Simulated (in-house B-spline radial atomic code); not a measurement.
**Binding energies in the californium ion Cf⁵⁺**

NIST's tabulated ground configuration is [Rn] 5f7; each binding energy is the energy of the ion with one electron taken from that subshell, relaxed, less that of the parent. Method: Dirac-Hartree-Fock, average of configuration, Fermi nucleus of rms radius 5.84348 fm. Calculated with an all-electron radial atomic-structure program (B-spline basis). Energies include first-order Breit, QED and recoil terms.

| subshell | X-ray name | binding energy (eV) | -ε (eV) | relaxation (eV) |
| --- | --- | --- | --- | --- |
| 1s | K | 135010 | 136041.8 | 109.8 |
| 2s | L1 | 26095.7 | 26293.5 | 65.2 |
| 2p1/2 | L2 | 25183.8 | 25389.2 | 71.6 |
| 2p3/2 | L3 | 19981.9 | 20118.1 | 64.1 |
| 3s | M1 | 6845.7 | 6911.3 | 36.9 |
| 3p1/2 | M2 | 6431.5 | 6498.3 | 38.7 |
| 3d3/2 | M4 | 4563.2 | 4612.1 | 38.5 |
| 3d5/2 | M5 | 4326.4 | 4370.8 | 37.2 |
| 4s | N1 | 1897.9 | 1922.3 | 17.2 |
| 4p1/2 | N2 | 1706.9 | 1731.1 | 17.4 |
| 4p3/2 | N3 | 1373.7 | 1392.0 | 15.3 |
| 4d3/2 | N4 | 1072.8 | 1090.2 | 15.7 |
| 4d5/2 | N5 | 1013 | 1029.0 | 15.1 |
| 5s | O1 | 497.5 | 506.0 | 6.7 |
| 5p1/2 | O2 | 417.8 | 425.7 | 6.4 |
| 5p3/2 | O3 | 334 | 339.8 | 5.3 |
| 5d3/2 | O4 | 214.2 | 218.9 | 4.5 |
| 5d5/2 | O5 | 201.4 | 205.7 | 4.2 |
| 6s | P1 | 126.6 | 128.1 | 1.1 |
| 6p1/2 | P2 | 98.89 | 100.16 | 0.99 |
| 6p3/2 | P3 | 82.25 | 82.98 | 0.64 |
| 5f | - | 72.41 | 74.67 | 2.43 |

Relaxation = -ε minus the binding energy without Breit, QED and recoil terms.

Emission lines follow as differences of binding energies, with λ = 12398.42 eV·Å / E:

```tsv
line	holes	energy (eV)	wavelength (Å)
K-L3	1s → 2p3/2	115028.3	0.10779
K-L2	1s → 2p1/2	109826.4	0.11289
L3-M5	2p3/2 → 3d5/2	15655.5	0.79195
L2-M4	2p1/2 → 3d3/2	20620.6	0.60126
L3-M1	2p3/2 → 3s	13136.2	0.94384
L2-N4	2p1/2 → 4d3/2	24111.0	0.51422
```

Q: What screening constant σ does Moseley's law, E = (3/4)·13.6057 eV·(Z - σ)², need for K-L3?

A: σ = -8.17.

Moseley's non-relativistic formula needs a falling, then negative, screening constant for heavy elements, because relativity binds the 1s electron more strongly than the formula allows.

Q: What does it cost to remove both a 5p1/2 and a 5d5/2 electron?

A: 643.35 eV, which is 24.07 eV more than the two single binding energies together.

Q: What does it cost to remove both a 2s and a 5d3/2 electron?

A: 26338 eV, which is 28.19 eV more than the two single binding energies together.

Q: What does it cost to remove both a 2s and a 4d5/2 electron?

A: 27167 eV, which is 58.12 eV more than the two single binding energies together.

Time and hardware: 39 timed runs behind this took 1.2 to 1.7 s of wall time each (median 1.3 s), on one thread (processor not recorded).
